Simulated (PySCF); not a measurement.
## No⁺ (nobelium, charge +1): UHF calculation

Configuration: [Rn] 5f13 7s1 7p1, one real determinant (an excited configuration). All numbers are calculated (PySCF 2.14, the spin-free X2C one-electron Hamiltonian (Gaussian nucleus), in cc-pVDZ-X2C (9s8p6d4f1g, 100 functions)).

```
Total energy                                                  : -36569.569694 hartree
One-electron energy                                           : -49455.1517 hartree
Hartree (Coulomb) energy                                      : 13468.6646 hartree
Exchange energy                                               : -583.0826 hartree
⟨S²⟩                                                          : 3.7507
⟨L²⟩                                                          : 14.160
Sum of ⟨r⟩                                                    : 56.37 bohr
Sum of ⟨r²⟩                                                   : 81.53 bohr²
Traceless quadrupole moment −½Σ⟨3z² − r²⟩ along its main axis : -10.1 e·bohr²
Langevin diamagnetic susceptibility                           : -64.6 ×10⁻⁶ cm³/mol
```

```tsv
shell	electrons	mean orbital energy (eV)	spread (eV)	rms radius, mean of both spins (bohr)
1s α	1	-150006.4	0	0.0129
1s β	1	-150006.3	0	0.0129
2s α	1	-29418.1	0	0.0525
2s β	1	-29418.0	0	0.0525
2p α	3	-23739.5	0.145	0.0510
2p β	3	-23739.5	0.103	0.0510
3s α	1	-7771.3	0	0.135
3s β	1	-7770.9	0	0.135
3p α	3	-6209.3	0.623	0.142
3p β	3	-6208.9	0.258	0.142
3d α	5	-4935.1	0.611	0.131
3d β	5	-4934.7	0.342	0.131
4s α	1	-2153.7	0	0.287
4s β	1	-2153.5	0	0.287
4p α	3	-1636.5	0.940	0.313
4p β	3	-1636.3	0.755	0.313
4d α	5	-1148.6	1.028	0.327
4d β	5	-1148.3	0.688	0.327
4f α	7	-678.08	1.158	0.317
4f β	7	-677.58	1.772	0.317
5s α	1	-528.49	0	0.582
5s β	1	-527.24	0	0.582
5p α	3	-359.15	1.919	0.657
5p β	3	-357.55	0.379	0.657
5d α	5	-187.19	2.258	0.767
5d β	5	-184.91	2.355	0.767
6s α	1	-91.447	0	1.29
6s β	1	-90.039	0	1.29
6p α	3	-47.357	1.193	1.60
6p β	3	-46.353	0.015	1.60
5f α	7	-30.421	2.163	1.10
5f β	6	-29.314	1.444	1.10
7s α	1	-15.266	0	3.61
7p α	1	-9.686	0	4.63
```

⟨L²⟩ = 14.16 against 20 for a pure G term, so this real determinant mixes terms. Spin-orbit coupling, absent here, splits the open shell strongly.

Densities and radii are taken from the X2C orbitals without a picture-change correction, which distorts them close to the nucleus.

Spin-orbit constants ζ (cm⁻¹) from the X2C one-electron operator on these orbitals: bare nucleus, nucleus screened by l(l+1)(2l+1)/3 electrons, and screened by the Breit-Pauli mean field of the electrons.

| shell | bare | screened nucleus | mean field |
| --- | --- | --- | --- |
| 2p | 29460000 | 28880000 | n/a |
| 3p | 7066000 | 6928000 | n/a |
| 3d | 1021000 | 920700 | n/a |
| 4p | 1941000 | 1903000 | n/a |
| 4d | 263200 | 237400 | n/a |
| 4f | 65210 | 47310 | n/a |
| 5p | 488700 | 479200 | n/a |
| 5d | 55910 | 50430 | n/a |
| 5f | 8048 | 5839 | n/a |
| 6p | 79050 | 77500 | n/a |
| 7p | 6740 | 6608 | n/a |

To first order the Landé constant is A = -909.1 cm⁻¹, so the lowest level has J = 11/2 and lies 0.676 eV below the centre of the term. This holds in LS coupling only.
